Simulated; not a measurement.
Coupled-cluster diagnostics for the cluster Re2O2⁺.

Geometry of the doublet (PBE0-D4/def2-TZVP):

Cartesian coordinates in Å:
```
Re 0.212 1.423 -0.052
Re -0.219 -1.472 0.054
O -0.216 0.100 1.183
O 0.223 -0.052 -1.185
```

In the def2 sets Re takes a core potential; there is no spin–orbit coupling. Correlated methods freeze 2 core orbitals; core or outer-core shells of Re are correlated, in sets that lack core-valence functions. In CCSD on the charge 1 doublet the largest single amplitude is 0.19, so its Hartree–Fock determinant may place the open shell otherwise than the density functionals do. No other spin state of charge 1 was run. The geometry of the doublet was relaxed on an unsound state (⟨S²⟩ 4.20, where a pure state has 0.75). Another isomer (doublet) lies 0.61 eV lower at PBE0-D4/def2-TZVP; other spin states weren't run for this one.

Estimate the CCSD(T) correlation energy, the shares of MP2 and (T), T1 and the reference's ⟨S²⟩ for: charge 1, doublet, own geometry in def2-TZVP; and the rough time on 4 threads of Arm Neoverse V2 on a shared host.


```json
{"state": "charge 1, doublet, own geometry", "basis": "def2-TZVP", "correlation (eV)": "-30.041", "MP2 share (%)": "97.7", "(T) share (%)": "4.9", "T1": "0.041", "⟨S²⟩ (pure)": "4.75 (0.75)", "wall time": "55 s", "remarks": "spin-contaminated (⟨S²⟩ 4.75)"}
```
Customary marks for T1 are 0.02 (closed shells), 0.045 (open shells) and about 0.05 (3d metals). T1 exceeds 0.02 in 1 of 1 rows and 0.045 in 0; the higher it lies, the less the single-reference result can be trusted.
